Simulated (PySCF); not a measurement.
## Removing the step error of a finite difference

System: H5OSi2, charge +1, singlet, at a GFN2-xTB geometry (a state made from the parent by changing its charge), atoms displaced at random by about 0.08 Å a coordinate. Level: B3LYP/STO-3G, gradient in PySCF. Sums are taken with unrounded values, so a last digit can differ.

Central differences of the energy along y of atom 4 gave a gradient component of -0.001395 Eh/bohr at step 0.05 and 0.001110 Eh/bohr at step 0.2 (atomic units).

Problem. Extrapolate to zero step.

Solution. The leading error of a symmetric difference goes as h², so A(h) = A0 + c h². Then c = (0.001110 - (-0.001395))/(0.2² - 0.05²) = 0.0668 (atomic units) and A0 = -0.001395 - c × 0.05² = -0.001562 Eh/bohr. The analytic value from the same program and level (with grid response) is -0.001561 Eh/bohr: the smaller step missed it by 0.000166, the extrapolation by -0.000001.
